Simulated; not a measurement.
Reactions of CH7FSi2, SMILES `FC[SiH2][SiH3]`.

Computed with an electronic-structure code on PBE0-D4/def2-TZVP structures; ΔE is electronic, products minus reactants. CBS: MP2 limit from def2 TZ/QZ plus the TZ coupled-cluster correction, frozen cores. This one scheme is used for every species. def2 core potentials past Kr. For Br, Ge, Sb outer-core shells are correlated without core-valence functions, which leaves a few kJ/mol of doubt a bond. Scalar relativity is left out up to krypton. One conformer a species, not always the lowest. Close contacts that the SMILES don't draw, and that count in the energies: F···B 1.84 Å in `B[SiH2][SiH2]CF`.

Order these by ΔE at CCSD(T)/CBS, lowest first. (Best estimate.)
A. `FC[SiH2][SiH3]` + `BN[SiH2]Cl` → `BN([SiH2][SiH3])[SiH2]Cl` + fluoromethane
B. `FC[SiH2][SiH3]` + `B[CH](O)[GeH3]` → `B[SiH2][SiH2]CF` + `O[CH2][GeH3]`
C. `FC[SiH2][SiH3]` + `CC[O][Sb]([SiH3])[Cl]` → `FC[SiH]([SiH3])Cl` + `CC[O][SbH][SiH3]`
D. `FC[SiH2][SiH3]` + HBr → `FC[SiH2]Br` + SiH₄
E. `FC[SiH2][SiH3]` → `[CH]F` + disilane
F. `FC[SiH2][SiH3]` + `F[SiH](F)O[SiH2]S` → `[SiH3][SiH2]O[SiH2]S` + `FC[SiH](F)F`
G. `FC[SiH2][SiH3]` + `O[SiH2]F` → `F[SiH2]O[SiH2][SiH3]` + fluoromethane
H. `FC[SiH2][SiH3]` + `N=C(O)F` → `O/C(F)=N/[SiH3]` + `FC[SiH3]`

G (-28.4 kcal/mol), D (-23.3 kcal/mol), A (-15.0 kcal/mol), H (-11.3 kcal/mol), C (-1.2 kcal/mol), B (+6.4 kcal/mol), F (+8.7 kcal/mol), E (+89.8 kcal/mol).

Largest T1 diagnostic: 0.018, for `[CH]F`.

Wall times of runs on species here (2 to 15 atoms): PBE0-D4/def2-TZVP relaxation (23 runs), 2 s to 2.5 min each on 2 to 4 threads, plus one NVIDIA H100 GPU for 3 of the runs; PBE0-D4/def2-TZVP vibrational analysis (15 runs), 3.5 s to 2.5 min each on 2 to 4 threads, plus one NVIDIA H100 GPU for one of the runs. They ran on various AMD EPYC, Arm Neoverse and Intel Xeon processors (where recorded). Some hosts and some GPUs were shared with other jobs. The program was a development build.
